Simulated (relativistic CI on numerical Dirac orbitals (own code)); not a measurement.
# Slater and spin-orbit integrals, Rg86+

Method of calculation: Dirac-Coulomb-Breit CI, separate exchange-only KLI orbitals for each configuration, model QED (radiative potential, 1s self-energy scaled to tabulated hydrogen-like ionisation energies up to Z = 110 and extrapolated), unscaled Slater integrals (own radial code, finite nucleus).

Slater integrals F^k, G^k are unscaled and averaged over j, outside the closed core [Ne]; ζ comes from projecting the Hamiltonian with its Breit term on Σ l·s of the shell.

- 3s2 3p6 3d7: F^2(3d,3d) = 977750, F^4(3d,3d) = 630920, ζ(3d) = 1.5077e+06 cm⁻¹; <r>(3d) = 0.1041, <r^2>(3d) = 0.01256 (bohr units).
- 3s2 3p5 3d8: ζ(3p) = 1.4223e+07, F^2(3d,3d) = 977160, F^4(3d,3d) = 630510, F^2(3p,3d) = 861620, G^1(3p,3d) = 926220, G^3(3p,3d) = 611480, ζ(3d) = 1.5016e+06 cm⁻¹; <r>(3p) = 0.1115, <r^2>(3p) = 0.01466, <r>(3d) = 0.1041, <r^2>(3d) = 0.01258 (bohr units).
- 3s2 3p4 3d9: F^2(3p,3p) = 838870, ζ(3p) = 1.4225e+07, F^2(3p,3d) = 861370, G^1(3p,3d) = 926300, G^3(3p,3d) = 611430, ζ(3d) = 1.4955e+06 cm⁻¹; <r>(3p) = 0.1116, <r^2>(3p) = 0.01467, <r>(3d) = 0.1042, <r^2>(3d) = 0.01259 (bohr units).

Q: Give the Racah parameters of the d shell in 3s2 3p6 3d7.

A: B = F²/49 − 5F⁴/441 = 12801 cm⁻¹ and C = 35F⁴/441 = 50073 cm⁻¹.

Averages of the first 10 configurations, taken without configuration mixing, which lowers the lowest level and can move excited configurations by several eV; other configurations of the list can lie among them:

| Configuration | Parity | States | Average energy above the lowest level (eV) |
| --- | --- | --- | --- |
| 3s2 3p6 3d7 | even | 120 | 581.9 |
| 3s2 3p5 3d8 | odd | 270 | 2364.3 |
| 3s2 3p4 3d9 | even | 150 | 4160.7 |
| 3s 3p6 3d8 | even | 90 | 4583.4 |
| 3p6 3d9 | even | 10 | 8604.6 |
| 3s2 3p6 3d6 4s | even | 420 | 4899.4 |
| 3s 3p5 3d9 | odd | 120 | 6362.9 |
| 3s2 3p6 3d6 4p | odd | 1260 | 5746.7 |
| 3s2 3p6 3d6 4d | even | 2100 | 6437.3 |
| 3s2 3p4 3d8 4s | even | 1350 | 8451.2 |

The run behind this took 2.2 s (wall time) on one thread (processor not recorded).
